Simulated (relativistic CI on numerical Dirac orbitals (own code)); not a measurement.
## Cm³⁷⁺: sensitivity of the levels to the model

Base calculation: Dirac-Coulomb-Breit CI, orbitals from a KLI potential per configuration, model QED (radiative potential, 1s self-energy scaled to tabulated hydrogen-like ionisation energies), unscaled Slater integrals.

Configurations in the expansion (outside the closed core [Ar] 3d10): 4s2 4p6 4d10 4f13, 4s2 4p6 4d10 4f12 5s, 4s2 4p6 4d9 4f14, 4s2 4p6 4d10 4f11 5s2, 4s2 4p6 4d10 4f12 5p, 4s2 4p6 4d10 4f11 5s 5p, 4s2 4p5 4d10 4f14, 4s2 4p6 4d10 4f12 5d, 4s2 4p6 4d10 4f11 5p2, 4s2 4p6 4d10 4f11 5s 5d, 4s2 4p6 4d9 4f13 5s, 4s2 4p6 4d9 4f12 5s2, 4s2 4p6 4d10 4f11 5p 5d, 4s2 4p6 4d10 4f12 5f, 4s 4p6 4d10 4f14, 4s2 4p6 4d9 4f12 5s 5p, 4s2 4p6 4d8 4f14 5s, 4s2 4p6 4d9 4f13 5p, 4s2 4p6 4d10 4f12 6s, 4s2 4p6 4d10 4f11 5d2, 4s2 4p6 4d10 4f12 5g, 4s2 4p6 4d9 4f12 5p2, 4s2 4p6 4d10 4f12 6p, 4s2 4p6 4d8 4f14 5p, 4s2 4p6 4d8 4f13 5s2, 4s2 4p6 4d9 4f13 5d, 4s2 4p5 4d10 4f12 5s2, 4s2 4p6 4d10 4f12 6d, 4s2 4p6 4d8 4f14 5d, 4s2 4p5 4d10 4f13 5s, 4s2 4p5 4d9 4f14 5s, 4s2 4p6 4d10 4f12 7s, 4s2 4p6 4d9 4f13 6s. Levels of other configurations are missing.

The lowest level and the first level of each name with at least 55 % of one term (blank where a level has no safe partner in the second run):

```tsv
Level	Base (eV)	Shift (eV)
4s2 4p6 4d10 4f13 2F°_7/2	0.000	0.000
4s2 4p6 4d10 4f13 2F°_5/2	15.093	-0.005
4s2 4p6 4d10 4f12 5s 4H_13/2	223.080	+0.202
4s2 4p6 4d10 4f12 5s 2H_11/2	224.761	+0.240
4s2 4p6 4d10 4f12 5s 4F_9/2	225.028	+0.419
4s2 4p6 4d10 4f12 5s 4H_9/2	238.230	+0.262
4s2 4p6 4d10 4f12 5s 4H_11/2	238.300	+0.176
4s2 4p6 4d10 4f12 5s 4F_7/2	239.866	+0.411
4s2 4p6 4d10 4f12 5s 4F_5/2	241.021	+0.426
4s2 4p6 4d10 4f12 5s 2F_7/2	241.305	
4s2 4p6 4d10 4f12 5s 4P_5/2	246.168	+0.581
4s2 4p6 4d10 4f12 5s 2I_13/2	248.032	+0.240
4s2 4p6 4d10 4f12 5s 2I_11/2	248.119	+0.319
4s2 4p6 4d10 4f12 5s 4P_3/2	249.787	+0.716
4s2 4p6 4d10 4f12 5s 2P_1/2	251.039	+0.687
4s2 4p6 4d10 4f12 5s 4H_7/2	253.930	+0.344
4s2 4p6 4d10 4f12 5s 2S_1/2	273.272	+1.282
4s2 4p6 4d10 4f12 5p 4G°_11/2	301.042	
4s2 4p6 4d10 4f12 5p 2K°_13/2	325.828	
4s2 4p6 4d10 4f12 5p 2H°_11/2	326.394	
4s2 4p6 4d9 4f14 2D_5/2	389.820	+1.100
4s2 4p6 4d10 4f12 5p 4I°_15/2	403.773
```

At this charge energies of transitions that change n are usually good to better than 1 %, and those within a shell (Δn = 0) to a few per cent.

Q: One thing was changed in a second run, which moved the levels as shown. Which?
A. only the first 3 configurations
B. Breit term removed
C. valence Slater integrals scaled by 0.9
D. QED terms removed

A: A. Only the first 3 configurations. With fewer configurations the levels that remain lose their mixing partners.

LS names give the leading component of a level, which can be under half, so a name can repeat, a term be missing and a line seem to break the LS rules.

Run times: of two timed runs behind this, the shorter took 0.19 s of wall time and the longer 15 s, on one thread (processor not recorded).
